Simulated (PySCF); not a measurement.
How PBE and PBE0 compare on the HOMO–LUMO gap of the Kohn–Sham levels of molecules with a metal or metalloid centre.

Values in eV, from PySCF. Where two bases are given, the first is that of PBE. PBE0 is a level with its own limits.

```tsv
system	basis	PBE	PBE0	PBE − PBE0
B(H)(Me)(NMe2) singlet	def2-TZVP	5.61	7.79	-2.17
B(GeH3)(Me)(OH) singlet	def2-TZVP	4.86	7.01	-2.16
[CH3][Al]([CH3])[O][Al]([CH3])[CH3] singlet	def2-SVP	4.80	6.93	-2.13
In(OH)(NH2)2 singlet	def2-TZVP	3.67	5.92	-2.25
Al(H)(OH)(OEt) singlet	def2-TZVP	5.64	7.90	-2.26
Si(H)(F)(Br)(Vi) singlet	def2-TZVP	5.06	7.26	-2.20
In(OMe)2(SH) singlet	def2-TZVP	3.26	5.65	-2.39
Si(F)2(Br)(Et) singlet	def2-TZVP	7.07	9.33	-2.26
Se(Cl)(GeH3) singlet	def2-TZVP	2.38	4.50	-2.12
C[Si](O)(O)CC[SiH2]N singlet	def2-SVP	5.66	8.01	-2.35
Si(F)(Br)2(Vi) singlet	def2-TZVP	4.95	7.13	-2.18
Te(Cl)(NH2) singlet	def2-TZVP	2.37	4.28	-1.92
[SiH3][CH2][Ge]([Cl])([Cl])[Cl] singlet	def2-TZVP	5.44	7.80	-2.36
CN(C)[SiH2]N[SiH3] singlet	def2-SVP	4.80	7.02	-2.22
Ge(H)3(F) singlet	def2-TZVP	7.11	9.55	-2.44
Si(Cl)(Me) singlet	def2-TZVP	2.28	4.17	-1.89
B(OMe)2(iPr) singlet	def2-SVP	6.69	9.15	-2.47
Ge(OH)(SMe)3 singlet	def2-SVP	3.82	5.96	-2.14
Al(Cl)(H)(iPr) singlet	def2-TZVP	4.26	6.24	-1.98
Si(H)(Br)2(NH2) singlet	def2-TZVP	5.64	7.97	-2.34
Al(Br)2(Et) singlet	def2-TZVP	5.04	7.01	-1.98
In(H)2(Me)(NH3) singlet	def2-TZVP	4.51	6.41	-1.90
C[SiH2][O][GeH3] singlet	def2-TZVP	5.91	8.21	-2.30
Ga(Me)2(NMe2) singlet	def2-SVP	3.90	5.88	-1.98
```

The mean difference from PBE0 is -2.18 eV (median -2.19) and the mean absolute one 2.18 eV (median 2.19); PBE lies above in 0 and below in 24 of 24 cases. It is closest for Si(Cl)(Me) singlet (-1.89), In(H)2(Me)(NH3) singlet (-1.90), Te(Cl)(NH2) singlet (-1.92) and furthest off for B(OMe)2(iPr) singlet (-2.47), Ge(H)3(F) singlet (-2.44), In(OMe)2(SH) singlet (-2.39).
